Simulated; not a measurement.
A set of 12 reactions (substitution), with CCSD(T)/CBS values in kJ/mol:

```
                                                                                  reaction     ΔE
                            `C/N=C(\C)NC` + `[OH][GaH][SH]` → `C[O][GaH][SH]` + `C/N=C/NC`   71.3
                           `CC(C)C(C)(C)S` + `N[SiH](S)Cl` → `CN[SiH](S)Cl` + `CCC(C)(C)S`   36.0
                                   `CS[SiH](F)F` + `N=C(O)F` → `C/N=C(/O)F` + `F[SiH](F)S`   19.0
                                               `C/C(F)=C(/O)F` + H–F → `OC(F)=C(F)F` + CH₄   69.6
                                                  `C/C(Cl)=C\I` + HCl → `ClC(Cl)=CI` + CH₄   44.9
                 `C[SiH](N)I` + `[OH][SnH]([OH])[Br]` → `C[O][SnH]([OH])[Br]` + `N[SiH2]I`  111.4
`C/N=C(/N)Cl` + `[NH]=[V]([NH2])([NH2])[NH2]` → `C[N]=[V]([NH2])([NH2])[NH2]` + `N=C(N)Cl`  -22.4
                            `CNB[SiH2]C` + `[OH][AlH][Cl]` → `C[O][AlH][Cl]` + `C[SiH2]BN`   32.6
                                             `C[SiH2]C(C)O` + `PS` → `CC(O)SP` + `C[SiH3]`    3.2
                                            `CCCCCCCC(C)=O` + HCl → `CC(=O)Cl` + `CCCCCCC`   -2.0
                                 `FC(F)[C@H]1O[C@H]1F` + HBr → `F[C@@H]1O[C@H]1Br` + `FCF`   34.9
                                       `FCC(F)C(F)F` + `OC(F)CF` → `FCOC(F)CF` + `FCC(F)F`   22.4
```

Gas-phase electronic energies from the program, PBE0-D4/def2-TZVP geometries. CCSD(T)/CBS is the MP2 limit (def2-TZVPP, def2-QZVPP) plus CCSD(T) − MP2 in def2-TZVPP, frozen cores. This one scheme is used for every species. Double bonds are as drawn, so ΔE can hold a change between cis and trans. DFT in def2-TZVPP. def2 core potentials past Kr. For Br, Ga, I, Sn, V outer-core shells are correlated without core-valence functions, which leaves a few kJ/mol of doubt a bond. Scalar relativity is left out up to krypton. One conformer a species, not always the lowest.

Give the mean, mean absolute and largest difference (level minus CCSD(T)/CBS, kJ/mol) for: PBE-D4, PBE0-D4, ωB97X-V, ωB97M-V, PBE, r2SCAN, PBE0, HF/def2-TZVPP, MP2/def2-TZVPP, SCS-MP2/def2-TZVPP, CCSD/def2-TZVPP, SCS-MP2/def2-QZVPP, MP2/CBS(def2), CCSD/CBS(def2). (An estimate is asked.)

The calculation gave: 
```tsv
level	mean	mean absolute	largest
PBE-D4	-6.8	6.9	-20.0
PBE0-D4	-3.6	3.7	-13.4
ωB97X-V	-3.5	4.3	-16.6
ωB97M-V	-1.6	3.1	-14.4
PBE	-8.6	8.7	-28.5
r2SCAN	-5.7	6.0	-21.5
PBE0	-5.2	5.2	-17.3
HF/def2-TZVPP	-7.3	10.3	-20.3
MP2/def2-TZVPP	-1.6	4.4	-22.6
SCS-MP2/def2-TZVPP	-4.3	4.3	-18.1
CCSD/def2-TZVPP	-0.9	3.5	-6.4
SCS-MP2/def2-QZVPP	-3.5	3.5	-18.1
MP2/CBS(def2)	-0.4	6.2	-22.8
CCSD/CBS(def2)	0.3	1.5	3.1
```

The largest T1 diagnostic in the set is 0.032, for `[NH]=[V]([NH2])([NH2])[NH2]` (customary mark 0.02).

CCSD(T)/CBS is a level of theory with its own doubt, and the functionals carry their triple-zeta basis error, so these figures describe this set and don't rank the functionals.

Wall-clock times of runs on species here (2 to 28 atoms): PBE-D4/def2-TZVPP single point (46 runs), 0.2 to 8 s each on 2 to 4 threads, plus one NVIDIA H100 GPU for 5 of the runs; wB97X-V/def2-TZVPP single point (46 runs), 0.4 to 22 s each on 2 to 4 threads, plus one NVIDIA H100 GPU for 5 of the runs; CCSD(T)/def2-QZVPP single point (7 runs), 0.75 s to 3.2 min each on 2 threads; wB97M-V/def2-TZVPP single point (46 runs), 0.55 to 33 s each on 2 to 4 threads, plus one NVIDIA H100 GPU for 5 of the runs; PBE0-D4/def2-TZVP relaxation (46 runs), 0.65 to 83 s each on 2 to 4 threads, plus one NVIDIA H100 GPU for 8 of the runs; PBE0-D4/def2-TZVP vibrational analysis (40 runs), 1.2 s to 4.8 min each on 2 to 4 threads, plus one NVIDIA H100 GPU for 3 of the runs. They ran on various AMD EPYC, Arm Neoverse and Intel Xeon processors (where recorded). Some hosts and some GPUs were shared, and the program was a development build.
